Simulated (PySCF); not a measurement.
Species: cis-PtH2(CNMe)2, C₄H₈N₂Pt (singlet state).
Structure used (PBE0-D3(BJ)/def2-SVP), in Å, numbered top down from 1:
```xyz
15
C4H8N2Pt angstrom
Pt     1.206    1.228   -0.016
H      2.809    1.379   -0.041
H      1.322    2.833   -0.039
C     -0.762    1.425    0.004
N     -1.913    1.635    0.009
C     -3.277    1.961    0.014
H     -3.408    3.054   -0.011
H     -3.760    1.570    0.922
H     -3.777    1.527   -0.865
C      1.443   -0.736    0.003
N      1.678   -1.882    0.008
C      2.030   -3.241    0.013
H      3.122   -3.351   -0.065
H      1.561   -3.759   -0.837
H      1.693   -3.719    0.945
```

Computed, not measured: PBE0-D3(BJ)/def2-SVP geometry optimisation, gas phase, def2 core potentials past Kr in PySCF.

Task: Which atoms are bound to Pt1, and at what distances?

Result: 4 atoms: H3 1.610 Å, H2 1.611 Å, C4 1.977 Å, C10 1.978 Å. The nearest atom not counted as bound is N5, at 3.15 Å (others tie with it).

Task: List the angles at Pt1.

Result: 
```json
{"angle": "H3–Pt1–C10", "degrees": "169.0", "distance of the outer atoms (Å)": "3.57"}
{"angle": "H2–Pt1–C4", "degrees": "168.9", "distance of the outer atoms (Å)": "3.57"}
{"angle": "C4–Pt1–C10", "degrees": "102.6", "distance of the outer atoms (Å)": "3.09"}
{"angle": "H2–Pt1–C10", "degrees": "88.5", "distance of the outer atoms (Å)": "2.52"}
{"angle": "H3–Pt1–C4", "degrees": "88.4", "distance of the outer atoms (Å)": "2.52"}
{"angle": "H2–Pt1–H3", "degrees": "80.5", "distance of the outer atoms (Å)": "2.08"}
```

Task: Describe the arrangement about Pt1 in numbers.

Result: Angles from 80.5° to 169.0°; τ4 = (360° − α − β)/141° = 0.16 with α and β the two widest (0 for a square, 1 for a tetrahedron).

Task: What are the other bond lengths?

Result: C4–N5, C10–N11 1.170 Å; N5–C6, N11–C12 1.403 Å; C6–H7 and 5 like bonds 1.100 Å.

Task: Give some angles away from the centre.

Result: Pt1–C4–N5 175.4°, C4–N5–C6 176.9°.

Task: What are the rotational constants (commonest isotopes, rigid rotor)?

Result: A = 1902, B = 753.7, C = 543.5 MHz: an asymmetric top.

Point group: near C2v, missed by 0.15 Å at most; the miss may be what the optimiser left on a soft mode (Cs holds within 0.08 Å). Charge 0, singlet. No frequency check.

The PBE0-D3(BJ)/def2-SVP geometry optimisation behind this (15 atoms in its input) needed 80 s on one thread of Arm Neoverse V2, with a peak memory of 0.57 GiB. The host was shared with other jobs, which can slow a run.
